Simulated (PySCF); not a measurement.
PySCF input (M06-2X/def2-TZVPD):

```python
from pyscf import gto, scf, dft

mol = gto.M(
    atom='''
    O    -2.29498845   -0.38450251    0.52044252
    C    -1.11923642   -0.13436138    0.22358043
    C     0.06915368    0.01046777   -0.01504621
    C     1.34764172    0.17449399   -0.27643776
    O     2.44560772    0.31497140   -0.50070003
    H    -2.99030809    0.25264660    0.24948128
    ''',
    basis='def2-tzvpd',
    charge=1,
    spin=0,
    verbose=4,
)

mf = dft.RKS(mol, xc='m062x').density_fit(auxbasis='def2-universal-jkfit')
mf.grids.level = 4
mf.conv_tol = 1e-9
mf.max_cycle = 100
mf.max_memory = 1500
mf.kernel()
if not mf.converged:
    mf = mf.newton()
    mf.kernel(mf.make_rdm1())
mf.analyze()
```

Output:

```
PySCF version 2.14.0

[INPUT] verbose = 4
[INPUT] num. atoms = 6
[INPUT] num. electrons = 34
[INPUT] charge = 1
[INPUT] spin (= nelec alpha-beta = 2S) = 0
[INPUT] symmetry False subgroup None
[INPUT] Mole.unit = angstrom
[INPUT] Symbol           X                Y                Z      unit          X                Y                Z       unit  Magmom
[INPUT]  1 O     -2.294988450000  -0.384502510000   0.520442520000 AA   -4.336899629540  -0.726604438108   0.983493826378 Bohr   0.0
[INPUT]  2 C     -1.119236420000  -0.134361380000   0.223580430000 AA   -2.115050302439  -0.253906209919   0.422505779512 Bohr   0.0
[INPUT]  3 C      0.069153680000   0.010467770000  -0.015046210000 AA    0.130681515706   0.019781218435  -0.028433216113 Bohr   0.0
[INPUT]  4 C      1.347641720000   0.174493990000  -0.276437760000 AA    2.546673764838   0.329745851483  -0.522391656888 Bohr   0.0
[INPUT]  5 O      2.445607720000   0.314971400000  -0.500700030000 AA    4.621528798922   0.595209683071  -0.946185927262 Bohr   0.0
[INPUT]  6 H     -2.990308090000   0.252646600000   0.249481280000 AA   -5.650863318171   0.477432880303   0.471451292406 Bohr   0.0

nuclear repulsion = 130.423461272045
number of shells = 72
number of NR pGTOs = 277
number of NR cGTOs = 200
basis = def2-tzvpd
ecp = {}

******** <class 'pyscf.df.df_jk.DFRKS'> ********
method = DFRKS
initial guess = minao
damping factor = 0
level_shift factor = 0
DIIS = <class 'pyscf.scf.diis.CDIIS'>
diis_start_cycle = 1
diis_space = 8
diis_damp = 0
SCF conv_tol = 1e-09
SCF conv_tol_grad = None
SCF max_cycles = 100
direct_scf = False
XC library pyscf.dft.libxc version 7.1.2
    S. Lehtola, C. Steigemann, M. J. T. Oliveira, and M. A. L. Marques,  SoftwareX 7, 1–5 (2018)
XC functionals = m062x
    Y. Zhao and D. G. Truhlar,  Theor. Chem. Acc. 120, 215 (2008)
    Y. Zhao and D. G. Truhlar,  Theor. Chem. Acc. 120, 215 (2008)
radial grids:
    Treutler-Ahlrichs [JCP 102, 346 (1995); DOI:10.1063/1.469408] (M4) radial grids

becke partition: Becke, JCP 88, 2547 (1988); DOI:10.1063/1.454033
pruning grids: <function nwchem_prune>
grids dens level: 4
symmetrized grids: False
atomic radii adjust function: <function treutler_atomic_radii_adjust>
small_rho_cutoff = 0
Set gradient conv threshold to 3.16228e-05
Initial guess from minao.
tot grids = 158056
******** <class 'pyscf.df.df.DF'> ********
auxbasis = def2-universal-jkfit
init E= -266.558527068296

WARN: 1 small eigenvectors of overlap matrix removed because of linear dependency between AOs.

[...]
cycle= 13 E= -264.979080951847  delta_E= -1.46e-10  |g|= 1.74e-06  |ddm|= 6.57e-05
  HOMO = -0.600706176029716  LUMO = -0.289597957639375  gap/eV = 8.46569
Extra cycle  E= -264.979080951848  delta_E= -5.68e-13  |g|= 1.66e-06  |ddm|= 1.6e-05
converged SCF energy = -264.979080951848
**** SCF Summaries ****
Total Energy =                        -264.979080951847891
Nuclear Repulsion Energy =             130.423461272045074
One-electron Energy =                 -609.005467450504625
Two-electron Energy =                  213.602925226611688
Two-electron Coulomb Energy =          246.931874801541426
DFT Exchange-Correlation Energy =      -33.328949574929730
HOMO-LUMO gap [eV] =                     8.465685824614010
**** MO energy ****
MO #1   energy= -19.9792645592102  occ= 2
MO #2   energy= -19.9772529522354  occ= 2
MO #3   energy= -10.9573163734825  occ= 2
MO #4   energy= -10.9388372173039  occ= 2
MO #5   energy= -10.8224865262356  occ= 2
MO #6   energy= -1.52860188481835  occ= 2
MO #7   energy= -1.5247021552012   occ= 2
MO #8   energy= -1.16889826406367  occ= 2
MO #9   energy= -1.04995393785565  occ= 2
MO #10  energy= -0.979569880899643 occ= 2
MO #11  energy= -0.864510170800816 occ= 2
MO #12  energy= -0.831665715789254 occ= 2
MO #13  energy= -0.815612565445551 occ= 2
MO #14  energy= -0.802118728842306 occ= 2
MO #15  energy= -0.79147444750905  occ= 2
MO #16  energy= -0.618961265574585 occ= 2
MO #17  energy= -0.600706176029716 occ= 2
MO #18  energy= -0.289597957639375 occ= 0
MO #19  energy= -0.274058688943862 occ= 0
MO #20  energy= -0.179301378157028 occ= 0
MO #21  energy= -0.135475159099819 occ= 0
MO #22  energy= -0.096447961046789 occ= 0
MO #23  energy= -0.0917146612755669 occ= 0
MO #24  energy= -0.0856114236959254 occ= 0
MO #25  energy= -0.0632498458110216 occ= 0
MO #26  energy= -0.0597787382549776 occ= 0
MO #27  energy= -0.0539255397610559 occ= 0
MO #28  energy= -0.0425616670941966 occ= 0
MO #29  energy= -0.0335250337854243 occ= 0
MO #30  energy= -0.0280227212193717 occ= 0
MO #31  energy= -0.0182181945785444 occ= 0
MO #32  energy= -0.0155965527184364 occ= 0
MO #33  energy= 0.00473155553759241 occ= 0
MO #34  energy= 0.0175723242987433 occ= 0
MO #35  energy= 0.0388139454798427 occ= 0
MO #36  energy= 0.0414387090736533 occ= 0
MO #37  energy= 0.0450405931631357 occ= 0
MO #38  energy= 0.05282232003472   occ= 0
MO #39  energy= 0.0747917913145597 occ= 0
MO #40  energy= 0.0913529785110339 occ= 0
MO #41  energy= 0.0966045322034055 occ= 0
MO #42  energy= 0.0974585143464094 occ= 0
MO #43  energy= 0.127816337530374  occ= 0
MO #44  energy= 0.13025124104286   occ= 0
MO #45  energy= 0.133219099192584  occ= 0
MO #46  energy= 0.154705180524585  occ= 0
MO #47  energy= 0.157598604186834  occ= 0
MO #48  energy= 0.169439152450388  occ= 0
MO #49  energy= 0.196340804220512  occ= 0
MO #50  energy= 0.211481357251863  occ= 0
MO #51  energy= 0.214030308290505  occ= 0
MO #52  energy= 0.220573260272489  occ= 0
MO #53  energy= 0.246484323387614  occ= 0
MO #54  energy= 0.266079100793549  occ= 0
MO #55  energy= 0.286733256343489  occ= 0
MO #56  energy= 0.31068220914554   occ= 0
MO #57  energy= 0.346891742368732  occ= 0
MO #58  energy= 0.352769359761494  occ= 0
MO #59  energy= 0.357472794745098  occ= 0
MO #60  energy= 0.369036427078429  occ= 0
MO #61  energy= 0.377638961607515  occ= 0
MO #62  energy= 0.403962758088205  occ= 0
MO #63  energy= 0.410630437767584  occ= 0
MO #64  energy= 0.41216853421979   occ= 0
MO #65  energy= 0.420486289512366  occ= 0
MO #66  energy= 0.454967601259256  occ= 0
MO #67  energy= 0.462915518322245  occ= 0
MO #68  energy= 0.46555700017154   occ= 0
MO #69  energy= 0.503150137422535  occ= 0
MO #70  energy= 0.510023732735643  occ= 0
MO #71  energy= 0.524267965616905  occ= 0
MO #72  energy= 0.534137919524215  occ= 0
MO #73  energy= 0.556863047864333  occ= 0
MO #74  energy= 0.590057306584259  occ= 0
MO #75  energy= 0.592355275950059  occ= 0
MO #76  energy= 0.622910404906904  occ= 0
MO #77  energy= 0.647574616215486  occ= 0
MO #78  energy= 0.650678548546183  occ= 0
MO #79  energy= 0.665095967919393  occ= 0
MO #80  energy= 0.691635587404473  occ= 0
MO #81  energy= 0.702479972199542  occ= 0
MO #82  energy= 0.723456369424843  occ= 0
MO #83  energy= 0.736977332974292  occ= 0
MO #84  energy= 0.771736405670157  occ= 0
MO #85  energy= 0.773422709974693  occ= 0
MO #86  energy= 0.823288627557666  occ= 0
MO #87  energy= 0.82572127363738   occ= 0
MO #88  energy= 0.862125881051622  occ= 0
MO #89  energy= 0.908718127933268  occ= 0
MO #90  energy= 0.909501520803975  occ= 0
MO #91  energy= 0.967758794274058  occ= 0
MO #92  energy= 1.01895975903755   occ= 0
MO #93  energy= 1.07972661693066   occ= 0
MO #94  energy= 1.1117273914229    occ= 0
MO #95  energy= 1.15782133298385   occ= 0
MO #96  energy= 1.2931894253553    occ= 0
MO #97  energy= 1.32715856089344   occ= 0
MO #98  energy= 1.38824823277562   occ= 0
MO #99  energy= 1.40094995079301   occ= 0
MO #100 energy= 1.41016802412441   occ= 0
MO #101 energy= 1.45290001562143   occ= 0
MO #102 energy= 1.49216356260784   occ= 0
MO #103 energy= 1.53995711449323   occ= 0
MO #104 energy= 1.58849270642716   occ= 0
MO #105 energy= 1.59344252546088   occ= 0
MO #106 energy= 1.63499495078152   occ= 0
MO #107 energy= 1.64672136639336   occ= 0
[...]
```
